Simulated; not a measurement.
Cartesian coordinates in Å:
```
C -0.477 -1.148 -0.815
C -0.162 0.214 -0.207
C -0.549 1.323 -1.174
C -0.900 0.388 1.116
O 1.237 0.341 -0.001
Ga 2.274 -0.673 1.036
H -0.204 -1.951 -0.125
H -1.542 -1.245 -1.037
H 0.082 -1.280 -1.744
H -0.299 2.296 -0.747
H -1.620 1.302 -1.391
H 0.000 1.211 -2.111
H -0.643 1.351 1.564
H -0.630 -0.407 1.817
H -1.983 0.353 0.972
H 1.651 -1.857 1.847
H 3.763 -0.219 0.999
```

The species carries charge 0 and has multiplicity 1.

Q: List the PBE0/def2-TZVPP orbital energies in eV. (Best estimate.)

A: Computed: Occupied: -10147.08, -1252.93, -1109.13, -1109.00, -1109.00, -522.06, -279.63, -277.77, -277.77, -277.56, -151.25, -104.28, -103.98, -103.96, -27.69, -23.38, -23.25, -23.21, -23.19, -23.08, -21.67, -19.36, -19.26, -15.53, -13.40, -12.75, -12.60, -11.82, -11.17, -11.04, -10.22, -10.21, -9.79, -9.73, -8.83, -7.78, -7.74. Lowest empty: -1.15, 0.66, 1.08, 1.84, 2.51, 2.68, 2.78, 3.03.
